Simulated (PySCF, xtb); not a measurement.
CI3, SMILES I[C-](I)I, charge -1.

Harmonic wavenumbers (cm⁻¹) from xtb with GFN2-xTB at its own minimum, in rising order: 95, 95, 143, 434, 453, 454.

Q: What does PySCF 2.14.0 with PBE-D3(BJ)/def2-SVPD give at its own minimum? (Estimate from the structure and the level; the computed values follow.)

A: 80, 80, 114, 391, 391, 391. Paired by order, the mean absolute difference is 38 cm⁻¹ and the zero-point energies are 2.4 and 2.1 kcal/mol.
